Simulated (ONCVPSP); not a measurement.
## Building the ONCV potential for antimony (Sb) (PBEsol, scalar-relativistic).

The input file (ONCVPSP 4.0.1):

```
# ATOM AND REFERENCE CONFIGURATION
# atsym  z   nc   nv     iexc    psfile
  Sb 51.00    7    4  -116133      upf
#
#   n    l    f
    1    0    2.00
    2    0    2.00
    2    1    6.00
    3    0    2.00
    3    1    6.00
    3    2   10.00
    4    0    2.00
    4    1    6.00
    4    2   10.00
    5    0    2.00
    5    1    3.00
#
# PSEUDOPOTENTIAL AND OPTIMIZATION
# lmax
    3
#
#   l,   rc,      ep,       ncon, nbas, qcut
    0    1.65    0.00    4    9    4.80
    1    1.40    0.00    4    8   10.60
    2    1.30    0.00    3    8   14.60
    3    1.75    0.31    4    8    6.00
#
# LOCAL POTENTIAL
# lloc, lpopt,  rc(5),   dvloc0
    2    5    1.30    0.00
#
# VANDERBILT-KLEINMAN-BYLANDER PROJECTORs
# l, nproj, debl
    0    2    3.30
    1    3    3.90
    2    0    2.10
    3    2    3.50
#
# MODEL CORE CHARGE
# icmod, fcfact, rcfact
    4    0.40    0.00
#
# LOG DERIVATIVE ANALYSIS
# epsh1, epsh2, depsh
   -5.00    5.00    0.04
#
# OUTPUT GRID
# rlmax, drl
    6.00    0.01
#
# TEST CONFIGURATIONS
# ncnf
    4
# nvcnf
#   n    l    f
    4
    4    1    6.00
    4    2   10.00
    5    0    2.00
    5    1    2.00
#
    4
    4    1    6.00
    4    2   10.00
    5    0    2.00
    5    1    1.00
#
    4
    4    1    6.00
    4    2   10.00
    5    0    2.00
    5    1    0.00
#
    4
    4    1    6.00
    4    2    9.00
    5    0    2.00
    5    1    4.00
#
```

Command:

```bash
oncvpsp.x < Sb.dat > Sb.out
```

Resulting log (shortened: citation, most of the input echo, consistency checks and plot data are left out):

```
ONCVPSP  (Optimized Norm-Conservinng Vanderbilt PSeudopotential)
scalar-relativistic version 4.0.1

#   n    l    f        energy (Ha)
    1    0    2.00    -1.1131426E+03
    2    0    2.00    -1.6939684E+02
    2    1    6.00    -1.5210016E+02
    3    0    2.00    -3.3201395E+01
    3    1    6.00    -2.7564070E+01
    3    2   10.00    -1.8956078E+01
    4    0    2.00    -5.4616443E+00
    4    1    6.00    -3.7348052E+00
    4    2   10.00    -1.2292648E+00
    5    0    2.00    -4.7319649E-01
    5    1    3.00    -1.7802957E-01

Reference configufation results
  iterations    25
  all-electron total energy (Ha)   -6.47862820D+03

Begin loop to  construct optimized pseudo wave functions
and semi-local pseudopoentials for all angular momenta

   Wellstate for l =  0  n =  7
     eigenvalue =   2.8268
     asymptotic potential =   3.3268
     half-point radius =  3.3850

Calculating optimized projector #   1

 for l=   0

    Fraction of norm inside rc  0.228814
    Optimizing pswf for qcut=   4.81 a_B^-1,  ecut=  11.58 Ha
    Residual kinetic energy error=  5.34D-04 Ha

    Energy error per electron        Cutoff
         Ha          eV             Ha
         0.01000     0.27211        4.80
         0.00100     0.02721        7.37
         0.00010     0.00272       75.75
         0.00001     0.00027       93.64

Calculating optimized projector #   2

 for l=   0

    Fraction of norm inside rc  0.100395
    Optimizing pswf for qcut=   4.81 a_B^-1,  ecut=  11.58 Ha
    Residual kinetic energy error=  1.52D-04 Ha

    Energy error per electron        Cutoff
         Ha          eV             Ha
         0.01000     0.27211        8.52
         0.00100     0.02721       10.19
         0.00010     0.00272       11.99
         0.00001     0.00027       29.01

   Wellstate for l =  1  n =  7
     eigenvalue =   3.7220
     asymptotic potential =   4.2220
     half-point radius =  3.1538

Calculating optimized projector #   1

 for l=   1

    Fraction of norm inside rc  0.950559
    Optimizing pswf for qcut=  10.60 a_B^-1,  ecut=  56.14 Ha
    Residual kinetic energy error=  6.23D-08 Ha

    Energy error per electron        Cutoff
         Ha          eV             Ha
         0.01000     0.27211       20.53
         0.00100     0.02721       25.27
         0.00010     0.00272       29.35
         0.00001     0.00027       41.26

Calculating optimized projector #   2

 for l=   1

    Fraction of norm inside rc  0.048131
    Optimizing pswf for qcut=  10.60 a_B^-1,  ecut=  56.14 Ha
    Residual kinetic energy error=  1.98D-07 Ha

    Energy error per electron        Cutoff
         Ha          eV             Ha
         0.01000     0.27211       15.75
         0.00100     0.02721       21.00
         0.00010     0.00272       26.54
         0.00001     0.00027       43.97

Calculating optimized projector #   3

 for l=   1

    Fraction of norm inside rc  0.079252
    Optimizing pswf for qcut=  10.60 a_B^-1,  ecut=  56.14 Ha
    Residual kinetic energy error=  2.71D-06 Ha

    Energy error per electron        Cutoff
         Ha          eV             Ha
         0.01000     0.27211       18.57
         0.00100     0.02721       24.08
         0.00010     0.00272       43.63
         0.00001     0.00027       52.12

Calculating optimized projector #   1

 for l=   2

    Fraction of norm inside rc  0.776072
    Optimizing pswf for qcut=  14.61 a_B^-1,  ecut= 106.67 Ha
    Residual kinetic energy error=  1.59D-09 Ha

    Energy error per electron        Cutoff
         Ha          eV             Ha
         0.01000     0.27211       38.73
         0.00100     0.02721       49.05
         0.00010     0.00272       57.92
         0.00001     0.00027       65.28

   Wellstate for l =  3  n =  4
     eigenvalue =   0.3100
     asymptotic potential =   0.8100
     half-point radius =  8.8517

   Wellstate for l =  3  n =  6
     eigenvalue =   3.8100
     asymptotic potential =   4.3100
     half-point radius =  3.0978

Calculating optimized projector #   1

 for l=   3

    Fraction of norm inside rc  0.009140
    Optimizing pswf for qcut=   6.01 a_B^-1,  ecut=  18.07 Ha
    Residual kinetic energy error=  2.18D-04 Ha

    Energy error per electron        Cutoff
         Ha          eV             Ha
         0.01000     0.27211        5.63
         0.00100     0.02721       13.90
         0.00010     0.00272       25.64
         0.00001     0.00027       80.02

Calculating optimized projector #   2

 for l=   3

    Fraction of norm inside rc  0.200840
    Optimizing pswf for qcut=   6.01 a_B^-1,  ecut=  18.07 Ha
    Residual kinetic energy error=  4.01D-01 Ha

    Energy error per electron        Cutoff
         Ha          eV             Ha
         0.01000     0.27211       88.61
         0.00100     0.02721      110.14
         0.00010     0.00272      129.33
         0.00001     0.00027      175.18

Construct Vanderbilt / Kleinmman-Bylander projectors

B matrix Hermiticity error, ll=   0
   1   2   -2.5905E-04

  Orthonormal projector coefficients  1.0548E+01  5.7192E+00

B matrix Hermiticity error, ll=   1
   1   2    4.9792E-04
   1   3    1.1197E-03
   2   3   -1.9974E-04

  Orthonormal projector coefficients  1.4447E+01  4.1486E+00  7.9775E-01

B matrix Hermiticity error, ll=   3
   1   2   -1.9993E-05

  Orthonormal projector coefficients -1.0586E+01 -5.9314E+00

Model core correction analysis
  based on d2Exc/dn_idn_j

d2excae - all-electron derivatives

   -3.038619D-02   -2.477574D-02   -3.263311D-03   -1.583704D-03
   -2.477583D-02   -2.334492D-02   -6.594008D-03   -3.111662D-03
   -3.263246D-03   -6.593655D-03   -2.479676D-02   -1.985566D-02
   -1.583709D-03   -3.111588D-03   -1.985528D-02   -2.175530D-02

d2excps - pseudofunction derivatives with no core correction

   -3.822340D-02   -2.975094D-02   -3.030020D-03   -2.113172D-03
   -2.975115D-02   -2.725478D-02   -7.053598D-03   -3.378289D-03
   -3.029955D-03   -7.053259D-03   -2.492538D-02   -1.977647D-02
   -2.113214D-03   -3.378221D-03   -1.977611D-02   -2.179296D-02

rms 2nd derivative error    2.822676E-03

rmatch, rhocmatch    0.5469   40.9614

Coarse scan for minimum error
  matrix elements: rms 2nd-derivative errors (mHa)
  column index : amplitude prefactor to rhocmatch
  row index : scale prefactor to rmatch

         1.500  2.000  2.500  3.000  3.500  4.000  4.500  5.000  5.500  6.000

  1.0    2.434  2.364  2.309  2.264  2.225  2.191  2.159  2.131  2.104  2.079
  1.1    2.279  2.174  2.091  2.021  1.960  1.907  1.858  1.813  1.772  1.733
  1.2    2.099  1.954  1.837  1.738  1.652  1.575  1.506  1.442  1.382  1.327
  1.3    1.894  1.704  1.549  1.417  1.302  1.200  1.108  1.024  0.949  0.880
  1.4    1.662  1.423  1.227  1.060  0.917  0.794  0.690  0.605  0.540  0.498
  1.5    1.404  1.114  0.876  0.684  0.536  0.444  0.420  0.457  0.534  0.630
  1.6    1.123  0.781  0.522  0.378  0.398  0.531  0.696  0.866  1.031  1.190
  1.7    0.821  0.450  0.323  0.502  0.754  1.002  1.237  1.456  1.661  1.853
  1.8    0.511  0.286  0.581  0.935  1.264  1.564  1.840  2.094  2.329  2.547
  1.9    0.254  0.545  1.012  1.433  1.811  2.151  2.460  2.742  3.002  3.242

Nelder-Mead iteration
 converged in  24 steps
amplitude prefactor, scale prefactor
    0.9778    2.2020

Optimized Teter model core charge

d2excps - pseudofunction derivatives with core correction

   -3.041079D-02   -2.470139D-02   -2.859111D-03   -1.710826D-03
   -2.470144D-02   -2.339023D-02   -6.854909D-03   -3.176051D-03
   -2.859040D-03   -6.854578D-03   -2.489190D-02   -1.977745D-02
   -1.710831D-03   -3.175980D-03   -1.977706D-02   -2.176655D-02

rms 2nd derivative error    1.834828E-04

Pseudoatom total energy -191.496658

Diagnostic tests using Vanderbilt-Kleinman-Bylander pseudopotentials
  1 or more projectors used as specified by nproj input data

   l    rcore       rmatch      e in        delta e   norm test  slope test

   0   1.6540058   1.7042250  -0.4731965  -0.0000000   1.0000572   1.0000402
run_diag: lschvkbbe ERROR   2   1   0  60  2.82680351E+00  2.49412316E+00
   0   1.6540058   1.7042250   2.8268035  -0.3326804   0.1555288   0.2607212

   1   1.4073158   1.4500449  -3.7348052   0.0000160   1.0002585   1.0002581
   1   1.4073158   1.4500449  -0.1780296   0.0000112   1.0000734   1.0000568
   1   1.4073158   1.4500449   3.7219704   0.0001851   1.0004361   1.0004361

   2   1.3020205   1.3415526  -1.2292648  -0.0000139   0.9999940   1.0000200

   3   1.7559690   1.8092840   0.3100000   0.0000145   1.0000358   1.0000358
   3   1.7559690   1.8092840   3.8100000   0.0000840   1.0001997   1.0001997

 Testing for bound ghosts
   n   l    E NL Schr. Eq   E Basis Diag.   E Cutoff

       0                       -4.459525    126.51  WARNING - GHOST(-)
   1   0       -0.473197       -0.463849    126.51

   2   1       -3.734789       -3.734788    200.63
   3   1       -0.178018       -0.077435    200.63

 Testing for highly-localized positive-energy ghosts
       l    <radius>/rc     E Basis Diag.   E Cutoff

Test configuration 0

   n   l     f        eae           eps        diff
   1   0  2.0000-1113.14261742
   2   0  2.0000 -169.39683979
   2   1  6.0000 -152.10016207
   3   0  2.0000  -33.20139538
   3   1  6.0000  -27.56407027
   3   2 10.0000  -18.95607847
   4   0  2.0000   -5.46164435
   4   1  6.0000   -3.73480523   -3.73478918    1.60D-05
   4   2 10.0000   -1.22926478   -1.22927869   -1.39D-05
   5   0  2.0000   -0.47319649   -0.47319653   -3.08D-08
   5   1  3.0000   -0.17802957   -0.17801835    1.12D-05

    Total energies and differences
      AE_ref= -6.47862820D+03  AE_tst= -6.47862820D+03  dif=  0.00D+00
      PS_ref= -1.91496658D+02  PS_tst= -1.91496658D+02  dif=  2.27D-13
      PSP excitation error= -2.27D-13

Test configuration 1

   n   l     f        eae           eps        diff
   1   0  2.0000-1113.45979477
   2   0  2.0000 -169.71247864
   2   1  6.0000 -152.41598657
   3   0  2.0000  -33.51649058
   3   1  6.0000  -27.87918025
   3   2 10.0000  -19.27116163
   4   0  2.0000   -5.77575994
   4   1  6.0000   -4.04882075   -4.04984196   -1.02D-03
   4   2 10.0000   -1.54230101   -1.54284252   -5.42D-04
   5   0  2.0000   -0.76106179   -0.76096335    9.84D-05
   5   1  2.0000   -0.44211936   -0.44214235   -2.30D-05

    Total energies and differences
      AE_ref= -6.47862820D+03  AE_tst= -6.47832155D+03  dif=  3.07D-01
      PS_ref= -1.91496658D+02  PS_tst= -1.91189928D+02  dif=  3.07D-01
      PSP excitation error= -7.70D-05

Test configuration 2

   n   l     f        eae           eps        diff
   1   0  2.0000-1113.83132742
   2   0  2.0000 -170.08090908
   2   1  6.0000 -152.78477244
   3   0  2.0000  -33.88378005
   3   1  6.0000  -28.24649626
   3   2 10.0000  -19.63843696
   4   0  2.0000   -6.14078855
   4   1  6.0000   -4.41355695   -4.41609366   -2.54D-03
   4   2 10.0000   -1.90490443   -1.90621638   -1.31D-03
   5   0  2.0000   -1.08434701   -1.08409965    2.47D-04
   5   1  1.0000   -0.73967346   -0.73979777   -1.24D-04

    Total energies and differences
      AE_ref= -6.47862820D+03  AE_tst= -6.47773311D+03  dif=  8.95D-01
      PS_ref= -1.91496658D+02  PS_tst= -1.90601277D+02  dif=  8.95D-01
      PSP excitation error= -2.92D-04

Test configuration 3

psatom: WARNING lschvkbb convergence error n,l,iter=   1   0  37
ea(ii),et,emin,emax -1.080281E+00 -1.101095E+00 -1.101095E+00 -1.101095E+00
run_config: WARNING for fully non-local PS atom, stg. 1
 WARNING no output for configuration 4

Test configuration 4

psatom: WARNING lschvkbb convergence error n,l,iter=   1   0  22
ea(ii),et,emin,emax -4.989952E-01 -5.013334E-01 -5.013334E-01 -5.013334E-01
run_config: WARNING for fully non-local PS atom, stg. 1
 WARNING no output for configuration 5
```

Note: ghosts flagged at negative energy: s at -121.3 eV; no localised positive-energy state flagged. A true bound ghost makes a file unfit for plane-wave use.

The run took about 10 s on one core of a shared server CPU.
